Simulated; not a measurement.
C2H4BFO2, SMILES `OC1(O)CB1F`, relaxed with RKS PBE0-D4/def2-TZVP in the Gaussian-basis code of the program from a PBE-D4/def2-SVP geometry. The force threshold is 0.005 eV/Å; the program also tests the step.

Charge 0, multiplicity 1.

Start:

```xyz
10

O    -1.586    0.474   -0.401
C    -0.230    0.156   -0.474
O     0.189   -0.558   -1.597
C     0.467   -0.244    0.902
B     0.781    1.096    0.211
F     1.458    2.228    0.242
H    -2.067   -0.322   -0.092
H    -0.039   -1.501   -1.458
H    -0.178   -0.258    1.800
H     1.203   -1.070    0.867
```

| step | energy (eV) | largest force (eV/Å) | largest move (Å) |
| --- | --- | --- | --- |
| 1 | -9619.6902 | 0.851 | 0.000 |
| 2 | -9619.7284 | 0.271 | 0.021 |
| 3 | -9619.7337 | 0.037 | 0.012 |
| 4 | -9619.7339 | 0.013 | 0.003 |
| 5 | -9619.7339 | 0.004 | 0.002 |

End:

```xyz
10

O    -1.572    0.460   -0.395
C    -0.222    0.156   -0.463
O     0.182   -0.560   -1.578
C     0.467   -0.238    0.896
B     0.780    1.091    0.214
F     1.450    2.209    0.243
H    -2.056   -0.319   -0.095
H    -0.041   -1.491   -1.452
H    -0.175   -0.256    1.775
H     1.187   -1.052    0.855
```

Hardware: 4 threads of a server CPU on a shared host. Wall time 15 s, peak host memory 0.49 GiB.

Hardware used for the timed runs behind this: 4 threads of Arm Neoverse V1 (where recorded). Some machines were shared, and the program was a development build.
